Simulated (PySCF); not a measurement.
Radial density of Es³⁺ (einsteinium, charge +3)

UHF, [Rn] 5f10, one real determinant. Calculation: PySCF 2.14, in cc-pVDZ-X2C (9s8p6d4f1g, 100 functions); scalar relativity by spin-free X2C-1e.

```
r (bohr)  4πr²ρ (e/bohr)  4πr²(ρα − ρβ)
  0.0111           137.0         0.0014
  0.0186           133.6         0.0033
  0.0313           191.8         0.0035
  0.0526           171.8         0.0047
  0.0885           179.7         0.1492
   0.149           148.3         0.8397
   0.251           144.1         0.9968
   0.421           63.84         0.1761
   0.709           45.10         3.9847
    1.19           18.24         3.0857
    2.01           4.186         0.3655
    3.37          0.1108        -0.0006
    5.67       0.0001935         0.0000
```

Densities and radii are taken from the X2C orbitals without a picture-change correction, which distorts them close to the nucleus.

⟨L²⟩ = 34.03 against 42 for a pure I term, so this real determinant mixes terms. Spin-orbit coupling, absent here, splits the open shell strongly.
